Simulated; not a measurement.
Abridged output of a molecular run:

```
Functional definition: HF
1282 factors; integrals over basis functions are off by at most 1.4e-3 eV
mean field evaluation 1: about -64555.5153 eV, gradient 2.7e1 eV
mean field evaluation 2: about -64555.6004 eV, gradient 2.7e1 eV
mean field evaluation 4: about -64557.7100 eV, gradient 4.0e0 eV
mean field evaluation 8: about -64557.7548 eV, gradient 2.1e-1 eV
mean field -64557.75505345 eV, -2372.4537393964 hartree, gradient 2.4e-6 eV, S^2 0.000000; 0 other end points of the search recorded, 0 dependent functions left out
16 core orbitals not correlated: weight in the atoms' cores, before any rotation towards them, 1.000 or more for the frozen orbitals, at most 0.000 for the correlated occupied ones
reference -64557.75505345 eV, -2372.4537393964 hartree; 24, 24 occupied and 80, 80 virtual orbitals, 1282 factors
second order -21.27025561 eV of doubles, -0.00000000 eV of singles
cycle   1  -21.14343173 eV  change    1.3e-1 eV  update   1.2e-1
cycle   2  -21.78015999 eV  change   -6.4e-1 eV  update   3.5e-2
cycle   3  -21.90605975 eV  change   -1.3e-1 eV  update   1.8e-2
cycle   4  -21.89660738 eV  change    9.5e-3 eV  update   4.5e-3
cycle   5  -21.89471430 eV  change    1.9e-3 eV  update   2.4e-3
cycle   6  -21.89535002 eV  change   -6.4e-4 eV  update   8.4e-4
cycle   7  -21.89503257 eV  change    3.2e-4 eV  update   4.0e-4
cycle   8  -21.89487702 eV  change    1.6e-4 eV  update   1.5e-4
cycle   9  -21.89490297 eV  change   -2.6e-5 eV  update   6.5e-5
cycle  10  -21.89491850 eV  change   -1.6e-5 eV  update   2.9e-5
perturbative correction -0.70721040 eV, -0.0259895029 hartree
Total energy: -64580.35718236 eV, -2373.2843523134 hartree
```

Its atoms:

Z-matrix (Å, degrees):
```
C
Ga 1 1.965
O 1 1.433 2 116.0
C 1 1.472 2 120.3 3 -66.3
H 1 1.090 2 118.8 3 139.9
I 2 2.492 1 113.7 3 35.9
H 2 1.560 1 129.0 3 -145.0
H 4 1.088 1 118.5 2 -152.3
H 4 1.088 1 119.8 2 -0.3
```

Question: Which basis set was used?
A. def2-SVP
B. cc-pV(Q+d)Z
C. def2-QZVPP
D. def2-TZVPPD

Answer: A. It gives 120 functions.

Question: Write the keys of the input that set method, charge and spin (a neutral closed shell needs none for the last two).

Answer: 
```yaml
correlation: {method: ccsd_t}
```

Wall-clock times of runs on this molecule (9 atoms): CCSD(T)/def2-SVP single point, 17 s; CCSD(T)/def2-TZVPP single point, 6.7 min. They ran on 4 threads of Arm Neoverse V1. The hosts were shared, and the program was a development build.
